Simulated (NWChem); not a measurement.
CH5AlCl2O; SMILES of its parts O.[Cl][Al]([Cl])[CH3]

```xyz
10

Al    -0.3773     0.1169     0.0000
Cl     0.7817     0.3597    -1.8100
Cl     0.7817     0.3597     1.8100
C     -2.2700     0.5592     0.0000
H     -2.7823     0.1594    -0.8992
H     -2.7823     0.1594     0.8992
H     -2.4123     1.6600     0.0000
O     -0.1238    -1.8811     0.0000
H      0.4567    -2.0175     0.7844
H      0.4567    -2.0175    -0.7844
```
Atoms are numbered in this order, from 1.

STO-3G and 3-21G are far too small for this property and stand as cheap habits. Geometry: optimised at PBE-D3(BJ)/def2-SVP.

Symmetry labels are those of Cs in the frame above (b1 and b2, or b-type labels, depend on it).

Task: List the 4 lowest vertical singlet excitations from PBE0/3-21G, TDA (NWChem).

Result: 
| state | energy (eV) | oscillator strength | symmetry | leading excitation (squared amplitude) |
|---|---|---|---|---|
| S1 | 7.50 | 0.078 | a' | HOMO → LUMO (0.92) |
| S2 | 7.61 | 0.021 | a" | HOMO−1 → LUMO (0.95) |
| S3 | 7.80 | 0.141 | a' | HOMO → LUMO+1 (0.86) |
| S4 | 7.84 | 0.000 | a" | HOMO−2 → LUMO (0.85) |
